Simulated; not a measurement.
C3H6OZn can be A, `C=[C](C)[Zn][OH]`, or B, `[ZnH][CH2]C1CO1`.

Program: an electronic-structure code. Geometries: PBE0-D4/def2-TZVP. ΔE: electronic, gas phase. CCSD(T)/CBS adds triple-zeta CCSD(T) − MP2 to the extrapolated MP2 energy (def2 sets, frozen cores). DFT in def2-TZVPP. B3LYP here is the variant with VWN-RPA as its local correlation; programs differ in this. Scalar relativity is left out up to krypton. Each species was taken in one conformer, which may not be the lowest.

A:

```xyz
11

C    -0.300   -1.007   -1.244
C    -0.082   -0.333   -0.115
C    -0.459   -0.922    1.212
Zn    0.720    1.405   -0.225
O     1.564    2.965   -0.336
H    -0.755   -1.999   -1.231
H    -0.043   -0.622   -2.226
H     0.410   -1.016    1.869
H    -1.177   -0.287    1.741
H    -0.906   -1.915    1.097
H     1.028    3.732   -0.542
```

B:

```xyz
11

Zn   -0.011    1.462    1.308
C    -0.295    0.995   -0.590
C     0.357   -0.342   -0.710
C    -0.116   -1.488    0.058
O     1.048   -0.792    0.486
H     0.173    1.907    2.774
H    -1.348    0.961   -0.879
H     0.193    1.733   -1.234
H     0.931   -0.567   -1.608
H    -0.992   -1.370    0.694
H     0.060   -2.499   -0.298
```

(1) Which isomer does CCSD(T)/CBS put lower? Give the gap. (An estimate is asked.)

(2) Give E(B) − E(A) in kJ/mol with MP2/def2-TZVPP, PBE-D4, B2PLYP, r2SCAN-D4, HF/def2-TZVPP, CCSD/def2-TZVPP, B3LYP-D4. (Best estimate.)

Largest T1 diagnostic: 0.015.

## Answers

(1) The calculation gave: A, by 166.6 kJ/mol.

(2) The program gave: MP2/def2-TZVPP 161.9, PBE-D4 142.4, B2PLYP 165.9, r2SCAN-D4 147.5, HF/def2-TZVPP 164.5, CCSD/def2-TZVPP 158.1, B3LYP-D4 161.4. None reverses the order clearly.

From PBE to PBE0 (25 % exact exchange), in def2-TZVPP and without D4, E(B) − E(A) moves by −4.6 kJ/mol. The D4 term adds −3.7 kJ/mol with B3LYP and −1.8 kJ/mol with PBE0; it sums over pairs of atoms, weighted by their polarisabilities, and B3LYP, whose exchange is more repulsive, gets the larger term.

Wall times of runs on species here (11 atoms): PBE-D4/def2-TZVPP single point (2 runs), 2.3 to 2.6 s each on 2 to 4 threads, plus one NVIDIA H100 GPU for one of the runs; r2SCAN-D4/def2-TZVPP single point (2 runs), 2.4 to 4.9 s each on 2 to 4 threads, plus one NVIDIA H100 GPU for one of the runs; B3LYP-D4/def2-TZVPP single point (2 runs), 3.3 to 4.9 s each on 2 to 4 threads, plus one NVIDIA H100 GPU for one of the runs; PBE0-D4/def2-TZVP vibrational analysis, 2.6 min on 4 threads. They ran on AMD EPYC 7R13 or Arm Neoverse V2. The hosts and some GPUs were shared, and the program was a development build.
